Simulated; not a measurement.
Task: Coulomb parameter of the 5d shell of the gold ion Au2+ in the model configuration [Xe] 4f14 5d8 6p1, as a second difference U = [E(n + 1) + E(n - 1) - 2 E(n)] / (1)^2 with all orbitals relaxed. "Bare": the charge of the atom changes with n. "Screened": the 6p shell takes up the change at fixed total charge, which measures U(5d,5d) + U(6p,6p) - 2 U(5d,6p). Method: Dirac Kohn-Sham, PBE, spin-unpolarised, spherical densities, finite nucleus; open shells are shared between the two j in proportion to 2j + 1; Fermi nuclear charge, rms radius 5.4371 fm; computed with a radial shooting solver on a logarithmic mesh with Libxc functionals. Estimate both.

Result: U(bare) = 12.822 eV, U(screened by 6p) = 2.475 eV.

Timing: 5 timed runs behind this took 0.16 to 0.18 s of wall time each (median 0.18 s), on one thread (processor not recorded).
